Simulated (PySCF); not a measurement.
B3LYP has the VWN-RPA correlation part, as in Gaussian. 

All values below come from B3LYP-D3(BJ)/def2-TZVP in PySCF.

```python
import json, numpy as np
from pyscf import gto, dft
from fastk import lowrank_exchange
atoms = """
C      1.103676    -0.025098     0.019925
Si    -0.563080     0.012793    -0.009953
H      2.173896    -0.049329     0.039078
H     -1.325326     1.249848    -0.256420
H     -1.389166    -1.188214     0.207370
"""
def scf(charge, spin, dm0=None):
    mol = gto.M(atom=atoms, basis='def2-tzvp', ecp={}, charge=charge, spin=spin, verbose=4, max_memory=5040)
    mf = dft.KS(mol, xc='b3lyp').density_fit(auxbasis="def2-universal-jkfit")
    mf.disp = 'd3bj'
    mf.grids.level = 3
    mf.conv_tol = 1e-8
    mf.max_cycle = 60
    mf.kernel(dm0)
    if not mf.converged:
        mf = mf.newton().run(mf.mo_coeff, mf.mo_occ).undo_soscf()
    return mf
mf = scf(0, 1)
lowrank_exchange(mf)  # same exchange matrices as the stock routine, built faster for response steps
mo, _, stable, _ = mf.stability(return_status=True)
if not stable:
    mf.kernel(mf.make_rdm1(mo, mf.mo_occ))
e, occ = np.ravel(mf.mo_energy), np.ravel(mf.mo_occ)
ev = 27.211386245988
occupied, empty = np.sort(e[occ > 0]) * ev, np.sort(e[occ == 0]) * ev
print("highest occupied levels (eV):", np.round(occupied[-6:], 3))
print("lowest empty levels (eV):", np.round(empty[:6], 3))
res = dict(converged=bool(mf.converged), energy=mf.e_tot, dispersion=float(mf.get_dispersion()) if mf.do_disp() else 0.0, nlc=bool(mf.do_nlc()), nao=mf.mol.nao, cycles=mf.cycles,
           occupied=occupied[-8:].tolist(), empty=empty[:8].tolist(), dipole=mf.dip_moment().tolist(), s2=float(mf.spin_square()[0]),
           mulliken=mf.mulliken_pop(verbose=3)[1].tolist(), meta_lowdin=mf.mulliken_meta(verbose=3)[1].tolist())
res["spin_pop"] = mf.mulliken_spin_pop(verbose=3)[1].tolist()
json.dump(res, open("result.json", "w"))
```

Output (fastk is a local helper that only speeds up exchange builds; the second block of atomic charges is the meta-Löwdin one):

```
nuclear repulsion = 45.1816653061214
number of shells = 36
number of NR pGTOs = 133
number of NR cGTOs = 86
basis = def2-tzvp
ecp = {}

******** <class 'pyscf.df.df_jk.DFUKS'> ********
method = DFUKS
initial guess = minao
damping factor = 0
level_shift factor = 0
DIIS = <class 'pyscf.scf.diis.CDIIS'>
diis_start_cycle = 1
diis_space = 8
diis_damp = 0
SCF conv_tol = 1e-08
SCF conv_tol_grad = None
SCF max_cycles = 60
direct_scf = False
number electrons alpha = 12  beta = 11
XC library pyscf.dft.libxc version 7.1.2
    S. Lehtola, C. Steigemann, M. J. T. Oliveira, and M. A. L. Marques,  SoftwareX 7, 1–5 (2018)
XC functionals = b3lyp
    P. J. Stephens, F. J. Devlin, C. F. Chabalowski, and M. J. Frisch,  J. Phys. Chem. 98, 11623 (1994)
radial grids:
    Treutler-Ahlrichs [JCP 102, 346 (1995); DOI:10.1063/1.469408] (M4) radial grids

becke partition: Becke, JCP 88, 2547 (1988); DOI:10.1063/1.454033
grids dens level: 3
symmetrized grids: False
small_rho_cutoff = 0
tot grids = 62728
******** <class 'pyscf.df.df.DF'> ********
auxbasis = def2-universal-jkfit
Calc dispersion correction with DFTD3.
Parameters: xc=b3lyp, version=d3bj, atm=False
init E= -329.278996064985
  alpha nocc = 12  HOMO = -0.226619492060362  LUMO = -0.0863850788461207
  beta  nocc = 11  HOMO = -0.263209380050991  LUMO = -0.226619492060362

WARN: HOMO -0.226619492060362 >= LUMO -0.226619492060362

cycle= 1 E= -329.269306810501  delta_E= 0.00969  |g|= 0.259  |ddm|= 1.21
  alpha nocc = 12  HOMO = -0.150241263900075  LUMO = -0.0176001538650724
  beta  nocc = 11  HOMO = -0.190251283948882  LUMO = -0.0363525118564271
  HOMO = -0.1502412639  LUMO = -0.0363525118564  gap/eV = 3.09907
cycle= 2 E= -329.123827227883  delta_E= 0.145  |g|= 0.511  |ddm|= 0.571
  alpha nocc = 12  HOMO = -0.244038204868067  LUMO = -0.0496079342533093
  beta  nocc = 11  HOMO = -0.234250436429143  LUMO = -0.111542006632767
  HOMO = -0.234250436429  LUMO = -0.111542006633  gap/eV = 3.33907
cycle= 3 E= -329.311272727013  delta_E= -0.187  |g|= 0.0409  |ddm|= 0.458
  alpha nocc = 12  HOMO = -0.246090338129525  LUMO = -0.052161873343028
  beta  nocc = 11  HOMO = -0.238085946015502  LUMO = -0.105375876560064
  HOMO = -0.238085946016  LUMO = -0.10537587656  gap/eV = 3.61122
cycle= 4 E= -329.312628175553  delta_E= -0.00136  |g|= 0.0158  |ddm|= 0.0504
  alpha nocc = 12  HOMO = -0.245312571614404  LUMO = -0.0489214323206681
  beta  nocc = 11  HOMO = -0.234748471318952  LUMO = -0.101942584132637
  HOMO = -0.234748471319  LUMO = -0.101942584133  gap/eV = 3.61383
cycle= 5 E= -329.312859379595  delta_E= -0.000231  |g|= 0.00491  |ddm|= 0.0194
  alpha nocc = 12  HOMO = -0.246605284603738  LUMO = -0.0491542581878299
  beta  nocc = 11  HOMO = -0.235234686802052  LUMO = -0.102283226337384
  HOMO = -0.235234686802  LUMO = -0.102283226337  gap/eV = 3.61779
cycle= 6 E= -329.312902884955  delta_E= -4.35e-05  |g|= 0.00232  |ddm|= 0.00773
  alpha nocc = 12  HOMO = -0.24704027111354  LUMO = -0.0487842653302302
  beta  nocc = 11  HOMO = -0.234624411682823  LUMO = -0.101927025880055
  HOMO = -0.234624411683  LUMO = -0.10192702588  gap/eV = 3.61088
cycle= 7 E= -329.312940127671  delta_E= -3.72e-05  |g|= 0.00115  |ddm|= 0.0105
  alpha nocc = 12  HOMO = -0.247169182526361  LUMO = -0.0486500029767889
  beta  nocc = 11  HOMO = -0.234259833362529  LUMO = -0.101834927980391
  HOMO = -0.234259833363  LUMO = -0.10183492798  gap/eV = 3.60347
cycle= 8 E= -329.312952814866  delta_E= -1.27e-05  |g|= 0.000375  |ddm|= 0.0084
  alpha nocc = 12  HOMO = -0.247217348485833  LUMO = -0.0485781550765942
  beta  nocc = 11  HOMO = -0.23417846417485  LUMO = -0.101827687241666
  HOMO = -0.234178464175  LUMO = -0.101827687242  gap/eV = 3.60145
cycle= 9 E= -329.312953696586  delta_E= -8.82e-07  |g|= 9.7e-05  |ddm|= 0.00228
  alpha nocc = 12  HOMO = -0.247228844042124  LUMO = -0.0485862756113562
  beta  nocc = 11  HOMO = -0.234162494660278  LUMO = -0.101827041505604
  HOMO = -0.23416249466  LUMO = -0.101827041506  gap/eV = 3.60103
cycle= 10 E= -329.31295373893  delta_E= -4.23e-08  |g|= 1.53e-05  |ddm|= 0.000541
  alpha nocc = 12  HOMO = -0.24722993832384  LUMO = -0.0485855959686639
  beta  nocc = 11  HOMO = -0.234159225239011  LUMO = -0.101823525145129
  HOMO = -0.234159225239  LUMO = -0.101823525145  gap/eV = 3.60104
cycle= 11 E= -329.31295373948  delta_E= -5.5e-10  |g|= 2.65e-06  |ddm|= 6.07e-05
  alpha nocc = 12  HOMO = -0.247231486741136  LUMO = -0.0485865263984451
  beta  nocc = 11  HOMO = -0.234160322936035  LUMO = -0.101824981937359
  HOMO = -0.234160322936  LUMO = -0.101824981937  gap/eV = 3.60103
Extra cycle  E= -329.31295373948  delta_E= -3.98e-13  |g|= 3.51e-06  |ddm|= 5.51e-06
converged SCF energy = -329.31295373948  <S^2> = 0.76930055  2S+1 = 2.0192083
uhf_internal: lowest eigs of H = [0.10180213 0.12058598 0.26409838]
<class 'pyscf.df.df_jk.DFUKS'> wavefunction is stable in the internal stability analysis
highest occupied levels (eV): [-10.871 -10.437 -10.17   -6.755  -6.728  -6.372]
lowest empty levels (eV): [-2.771 -1.47  -1.322  0.416  0.522  1.028]
Calc dispersion correction with DFTD3.
Parameters: xc=b3lyp, version=d3bj, atm=False
Dipole moment(X, Y, Z, Debye): -0.74694,  0.01702, -0.01328
 ** Mulliken atomic charges   ( Nelec_alpha | Nelec_beta ) **
charge of  0C =     -0.30429  (     3.67824      2.62605 )
charge of  1Si =      0.16437  (     6.86908      6.96655 )
charge of  2H =      0.17171  (     0.39669      0.43160 )
charge of  3H =     -0.01589  (     0.52800      0.48790 )
charge of  4H =     -0.01589  (     0.52799      0.48790 )
 ** Mulliken pop alpha/beta on meta-lowdin orthogonal AOs **
 ** Mulliken atomic charges   ( Nelec_alpha | Nelec_beta ) **
charge of  0C =     -0.46307  (     3.76532      2.69775 )
charge of  1Si =      0.45529  (     6.70381      6.84090 )
charge of  2H =      0.15924  (     0.40550      0.43525 )
charge of  3H =     -0.07573  (     0.56269      0.51305 )
charge of  4H =     -0.07573  (     0.56268      0.51305 )
 ** Mulliken Spin Density (per atom)  **
spin density of  0 C =      1.05219
spin density of  1 Si =     -0.09746
spin density of  2 H =     -0.03492
spin density of  3 H =      0.04010
spin density of  4 H =      0.04009
```

Cost: very roughly 21 core-seconds.
